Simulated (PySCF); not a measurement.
The PySCF input:
```python
from pyscf import gto, scf, dft

mol = gto.M(
    atom='''
O     1.437599   -0.318940    1.171135
S     0.923575   -0.035914   -0.150496
O     1.201674    1.288408   -0.660270
O     1.035101   -1.112348   -1.109604
C    -0.928928    0.036122    0.151369
F    -1.262751    0.991986    1.033294
F    -1.409248   -1.119420    0.638116
F    -1.616738    0.294203   -0.972561
''',
    basis='6-31g',
    charge=-1,
    spin=0,
    verbose=3,
)

mf = dft.RKS(mol)
mf.xc = 'r2scan'
mf.kernel()
mf.analyze()
```

Task: Predict the HOMO-LUMO gap from PySCF with R2SCAN/6-31G.

Result: 7.17 eV. The anion's LUMO lies above zero, so it is unbound, and its energy and the gap depend strongly on the basis: 6-31G has no diffuse functions, and adding them would lower the LUMO.

Task: What number of basis functions does R2SCAN/6-31G give?

Result: 76

Task: What HOMO energy does R2SCAN/6-31G give?

Result: -1.79 eV

Task: What is the computed total energy (R2SCAN/6-31G)?

Result: -960.7987 Eh

Task: Predict the nuclear repulsion energy from R2SCAN/6-31G.

Result: 553.2121 Eh
